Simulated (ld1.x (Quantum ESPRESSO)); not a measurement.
**Logarithmic derivatives: Zn, PAW**

ld1.x (Quantum ESPRESSO) 7.5 input, shortened:

```
&input
   title='Zn', zed=30., rel=1, dft='PZ', iswitch=3,
   config='[Ar] 3d10 4s2 4p0'
 /
 &inputp
   pseudotype=3, lpaw=.true., tm=.true., lloc=-1, rcloc=1.30,
   nlcc=.true., new_core_ps=.true.,
   which_augfun='BESSEL', rmatch_augfun=0.75
 /
6
3S  1  0   2.00   0.00  1.10  1.25  0.0
4S  2  0   2.00   0.00  1.10  1.25  0.0
3P  2  1   6.00   0.00  1.00  1.10  0.0
4P  3  1   0.00   0.00  1.00  1.10  0.0
3D  3  2  10.00   0.00  1.45  1.65  0.0
3D  3  2   0.00   2.15  1.45  1.65  0.0
 &test
   configts(1)='3s2 3p6 3d10 4s2 4p0'
 /
```

The phase is arctan(r·u′/u) with u = r·R(r), unwrapped; energies in Ry, scanned from -11 to 5 Ry. A pole is an energy at which the radial function vanishes at the test radius. The pseudo phase is shifted by a multiple of π to meet the all-electron one at the reference energy, and phase errors are pseudo minus all-electron; the curves can meet again beyond the range given. Levels narrower than the energy grid can be missing from the lists of poles.

| channel | radius (bohr) | reference energy (Ry) | poles, all-electron | poles, pseudo | unbroken range about the reference energy with phases within 0.05 rad | phase error 1 Ry above the reference energy (rad) |
| --- | --- | --- | --- | --- | --- | --- |
| s | 1.81 | -0.46 | -9.40 | -9.40, -5.73, 3.52 | -5.0 to 0.8 | -0.039 |
| p | 1.81 | -0.09 | -6.02 | -6.02 | the whole range | -0.000 |
| d | 1.81 | -0.77 | -0.39 | -0.39 | below 3.8 | +0.002 |

The ghost test of this file was not conclusive. Its overlap operator is not positive definite in a basis up to 400 Ry (lowest eigenvalue s -2.97), so the file is unfit for use: the generalised eigenproblem breaks down once the basis is large enough, and its test numbers describe a broken file.

Phases in the p channel:

| E (Ry) | all-electron | pseudo |
| --- | --- | --- |
| -11.00 | 1.394 | 1.394 |
| -10.52 | 1.389 | 1.389 |
| -10.04 | 1.383 | 1.383 |
| -9.56 | 1.377 | 1.377 |
| -9.08 | 1.371 | 1.371 |
| -8.60 | 1.362 | 1.362 |
| -8.12 | 1.352 | 1.352 |
| -7.64 | 1.339 | 1.339 |
| -7.16 | 1.317 | 1.317 |
| -6.68 | 1.265 | 1.265 |
| -6.20 | -0.324 | -0.324 |
| -5.72 | -1.719 | -1.719 |
| -5.24 | -1.773 | -1.773 |
| -4.76 | -1.800 | -1.800 |
| -4.28 | -1.821 | -1.821 |
| -3.80 | -1.841 | -1.841 |
| -3.32 | -1.864 | -1.864 |
| -2.84 | -1.889 | -1.889 |
| -2.36 | -1.919 | -1.919 |
| -1.88 | -1.956 | -1.956 |
| -1.40 | -2.004 | -2.004 |
| -0.92 | -2.068 | -2.068 |
| -0.44 | -2.158 | -2.158 |
| 0.04 | -2.294 | -2.294 |
| 0.52 | -2.510 | -2.510 |
| 1.00 | -2.862 | -2.863 |
| 1.48 | -3.351 | -3.351 |
| 1.96 | -3.804 | -3.805 |
| 2.44 | -4.106 | -4.106 |
| 2.92 | -4.290 | -4.291 |
| 3.40 | -4.408 | -4.409 |
| 3.88 | -4.489 | -4.490 |
| 4.36 | -4.548 | -4.549 |
| 4.84 | -4.593 | -4.594 |

Cost: the run behind this took 1.9 s of wall time on one thread (processor not recorded).
